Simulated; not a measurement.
`C[SiH](N)O` + `C#COC` → `CO[Si](C)(N)O` + `C#C`  (formal exchange of groups at the Si–H bond)

Program: an electronic-structure code. Geometries: PBE0-D4/def2-TZVP. ΔE: electronic, gas phase. CBS: MP2 limit from def2 TZ/QZ plus the TZ coupled-cluster correction, frozen cores. This one scheme is used for every species. Functionals use def2-TZVPP. Each species was taken in one conformer, which may not be the lowest.

```json
{"level": "r2SCAN", "ΔE (kJ/mol)": "-188.9"}
{"level": "PBE0", "ΔE (kJ/mol)": "-177.8"}
{"level": "HF/def2-TZVPP", "ΔE (kJ/mol)": "-199.5"}
{"level": "CCSD(T)/def2-TZVPP", "ΔE (kJ/mol)": "-202.5"}
```

Question: What does CCSD(T)/CBS give? (An estimate is asked.)

Answer: the program gave: -206.0 kJ/mol. The listed levels differ from it by 17.1, 28.2, 6.5, 3.5 kJ/mol.

Largest T1 diagnostic among the species: 0.013.

The D4 term adds −8.2 kJ/mol with B3LYP and −4.8 kJ/mol with PBE0; it sums over pairs of atoms, weighted by their polarisabilities, and B3LYP, whose exchange is more repulsive, gets the larger term. From PBE to PBE0 (25 % exact exchange), in def2-TZVPP and without D4, ΔE moves by −9.4 kJ/mol.

B3LYP here is the variant with VWN-RPA as its local correlation; programs differ in this.

CCSD(T)/CBS has its own doubt, a few kJ/mol and more with outer-core shells, so smaller differences from it don't rank the levels.

Wall-clock times of runs on species here (4 to 15 atoms): PBE0-D4/def2-TZVPP single point (4 runs), 0.4 to 3.8 s each on 2 threads, plus one NVIDIA H100 GPU for one of the runs; PBE0-D4/def2-TZVP vibrational analysis (2 runs), 6 s to 2.5 min each on 2 threads. The processor was AMD EPYC 7R13 (where recorded). Some hosts and some GPUs were shared, so the times are rough. The program was a development build.
